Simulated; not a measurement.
Kinetic energies: the exact non-interacting value of the Kohn-Sham orbitals and orbital-free approximations, as 100 (|E| - |E exact|)/|E exact|, negative where the magnitude is too small. Species: Kr [Kr]; Bk4+ [Rn] 5f7; Si2+ [Ne] 3s2. All-electron calculation, non-relativistic Kohn-Sham, exchange-only PBE, spin-polarised, spherical densities, point nucleus. Program: a radial shooting solver on a logarithmic mesh with Libxc functionals. Every spin shell is full or empty, so the densities are truly spherical. Functionals are evaluated on that one density, not self-consistently.

functional            Kr     Bk4+     Si2+
exact (hartree)  2751.65  29095.4  287.897
Thomas-Fermi       -5.87    -4.32    -7.57
von Weizsacker    -53.66   -66.82   -36.44
TF + vW           +40.47   +28.86   +55.99
TF + vW/9          -0.72    -0.64    -0.51
TF + vW/5          +3.40    +2.31    +5.14
LC94               +0.04    +0.04    +0.16
APBEK              +0.11    +0.06    +0.29
revAPBEK           +0.33    +0.18    +0.68
Perdew 92          -0.71    -0.63    -0.50
Thakkar            -0.48    -0.82    0.00
LKT               +21.77   +14.82   +32.42
PG1               +17.20   +11.53   +26.38
DePristo-Kress     -0.08    -0.19    +0.02
Ernzerhof          -0.38    -0.45    +0.18

Timing: 3 timed runs behind this took 0.13 to 0.34 s of wall time each, on one thread (processor not recorded).
